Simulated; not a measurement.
Consider the formal hydrolysis of a C–B bond: `OC(F)B(F)F` + H₂O → `OC(O)F` + `FBF`.

Computed with an electronic-structure code on PBE0-D4/def2-TZVP structures; ΔE is electronic, products minus reactants. CCSD(T)/CBS adds triple-zeta CCSD(T) − MP2 to the extrapolated MP2 energy (def2 sets, frozen cores). This one scheme is used for every species. DFT in def2-TZVPP. One conformer a species, not always the lowest.

`OC(F)B(F)F`:

```xyz
8

O    -0.388    0.535    1.251
C     0.398    0.186    0.172
F     0.952    1.313   -0.413
B    -0.538   -0.578   -0.870
F    -0.914   -1.812   -0.615
F    -0.934   -0.021   -1.986
H     0.172    0.813    1.983
H     1.252   -0.437    0.478
```

H₂O:

```xyz
3

O    -0.011   -0.138   -0.364
H     0.242   -0.611    0.432
H    -0.231    0.748   -0.068
```

`OC(O)F`:

Z-matrix (Å, degrees):
```
C
O 1 1.368
F 1 1.359 2 110.7
O 1 1.380 2 113.2 3 -117.0
H 1 1.095 2 106.9 3 117.6
H 2 0.966 1 107.6 3 63.9
H 4 0.962 1 107.9 2 -60.7
```

`FBF`:

Cartesian coordinates in Å:
```
F 0.260 1.267 0.011
B 0.025 -0.025 0.018
F -1.068 -0.458 -0.568
H 0.782 -0.783 0.539
```

CCSD(T)/CBS gives +0.04 eV.

Another level gave -0.01 eV. Which?
A. LDA (SPW92)/def2-TZVPP
B. LC-ωPBE/def2-TZVPP
C. revPBE-D4/def2-TZVPP
D. HF/def2-TZVPP

B. LC-ωPBE -0.01, LDA (SPW92) -0.07, revPBE-D4 0.05, HF/def2-TZVPP -0.16 eV.

Largest T1 diagnostic among the species: 0.013.

The D4 term adds +0.04 eV with B3LYP and +0.02 eV with PBE0; it sums over pairs of atoms, weighted by their polarisabilities, and B3LYP, whose exchange is more repulsive, gets the larger term. At CCSD(T), def2-SVP lies −0.24 eV from the extrapolated value and def2-TZVPP −0.06 eV. In def2-TZVPP, CCSD(T) changes the Hartree–Fock value by +0.14 eV (the triples alone add +0.00 eV) and MP2 changes it by +0.15 eV.

B3LYP here is the variant with VWN-RPA as its local correlation; programs differ in this.

CCSD(T)/CBS has its own doubt, a few kJ/mol and more with outer-core shells, so smaller differences from it don't rank the levels.

Wall-clock times of runs on species here (3 to 8 atoms): revPBE-D4/def2-TZVPP single point (4 runs), 0.2 to 1.4 s each; CCSD(T)/def2-SVP single point (4 runs), 0.15 to 4.8 s each; PBE0-D4/def2-TZVPP single point (4 runs), 0.2 to 2.1 s each; LC-wPBE/def2-TZVPP single point (2 runs), 1.8 s each; CCSD(T)/def2-TZVPP single point (4 runs), 0.3 s to 2.1 min each; PBE0-D4/def2-TZVP vibrational analysis (4 runs), 0.8 to 83 s each. They ran on 2 to 4 threads of Arm Neoverse V1 (where recorded). Some hosts were shared, and the program was a development build.
